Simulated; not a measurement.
Pd II, configuration [Kr] 4d8.5 5s0.5 (fractional occupations, a model configuration). All-electron calculation, scalar-relativistic Kohn-Sham, RPBE, spin-polarised, spherical densities, point nucleus; open shells are filled with parallel spins first (spin-orbit coupling, left out, can overturn this in heavy ions). Program: a radial shooting solver on a logarithmic mesh with Libxc functionals.

X-ray form factor f0, the Fourier transform of the density (f0(0) = 45):

sin(theta)/lambda (1/angstrom),f0 (electrons)
0.05,44.317
0.1,42.467
0.15,39.900
0.2,37.048
0.25,34.210
0.3,31.555
0.4,27.067
0.5,23.700
0.6,21.213
0.8,17.687
1,14.868
1.25,11.752
1.5,9.275
2,6.442

Timing: the run behind this took 0.29 s of wall time on one thread (processor not recorded).
